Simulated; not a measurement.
The numbers below are computed, except where a source is named.
Question: These are the eigenvalues of the occupied orbitals of an atom or ion with whole-number occupations (hartree). Code: a radial shooting solver on a logarithmic mesh with Libxc functionals. Model: scalar-relativistic Kohn-Sham, PBE, spin-polarised, spherical densities, finite nucleus; Fermi nuclear charge, rms radius of each element as measured or else 0.836 A^(1/3) + 0.57 fm.

| orbital | eigenvalue |
|---|---|
| 1s down | -5107.897 |
| 1s up | -5107.897 |
| 2s up | -983.1757 |
| 2s down | -983.1749 |
| 2p up | -794.1012 |
| 2p down | -794.1004 |
| 3s up | -254.0902 |
| 3s down | -254.0755 |
| 3p up | -202.4732 |
| 3p down | -202.4576 |
| 3d up | -162.5957 |
| 3d down | -162.5832 |
| 4s up | -67.54328 |
| 4s down | -67.53384 |
| 4p up | -50.72953 |
| 4p down | -50.72177 |
| 4d up | -35.54098 |
| 4d down | -35.53222 |
| 4f up | -20.08460 |
| 4f down | -20.07056 |
| 5s up | -15.60401 |
| 5s down | -15.55961 |
| 5p up | -10.23768 |
| 5p down | -10.18114 |
| 5d up | -5.07262 |
| 5d down | -5.00695 |
| 6s up | -2.36579 |
| 6s down | -2.30367 |
| 6p up | -1.13700 |
| 6p down | -1.08557 |
| 5f up | -0.40694 |
| 5f down | -0.34110 |
| 6d up | -0.22568 |

Which element is it, and in what charge state? The configuration may be excited. Open shells, if any, are filled with parallel spins first.

Answer: Z = 99, einsteinium, charge +1: Es+ in [Rn] 5f11 6d1. The list shows which subshells hold electrons but not how many an open one holds; the 1s level, -5107.9 hartree, gives Z - s = 101.1 by -(Z - s)^2/2, which with screening and relativity narrows Z to a few neighbours, and the depths of the outer levels then fix element, charge and occupations together.

The run behind this took 0.48 s on one thread (processor not recorded).
